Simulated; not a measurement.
Molecule: NO$_{2}$, net charge 0, doublet state. SMILES: [O][N][O]
Geometry: optimised at B3LYP-D3(BJ)/def2-TZVP.

Computed values are from the program. Correlated levels leave the core frozen; radicals and triplets are spin-unrestricted; no spin-orbit term is included. Non-relativistic. CBS marks a two-point X^-3 extrapolation of the correlation energy; Hartree-Fock from the larger set. [CCSD(T)-MP2]/basis is that difference in the basis named.

```yaml
atomisation energy De: 942.2 kJ/mol at CCSD(T)/CBS(cc-pVTZ,cc-pVQZ)
enthalpy of formation, 298 K (by atomisation, measured atoms): 42.4 kJ/mol at CCSD(T)/CBS(cc-pVTZ,cc-pVQZ)
vertical electron affinity (to the singlet; negative means unbound): 1.42 eV at RI-MP2/CBS(aug-cc-pVTZ,aug-cc-pVQZ)+[CCSD(T)-MP2]/aug-cc-pVTZ
total_energy: -204.8965 Eh at CCSD(T)/CBS(cc-pVTZ,cc-pVQZ)
dipole_moment: 0.34 D at CCSD(T)/aug-cc-pVDZ
zero_point_energy: 23.1 kJ/mol at B3LYP-D3(BJ)/def2-TZVP, harmonic
highest_harmonic_wavenumber: 1697 cm⁻¹ at B3LYP-D3(BJ)/def2-TZVP
T1 diagnostic: 0.024 at CCSD/cc-pVQZ
```

 The program attaches cautions to coupled-cluster runs of this state: large difference.
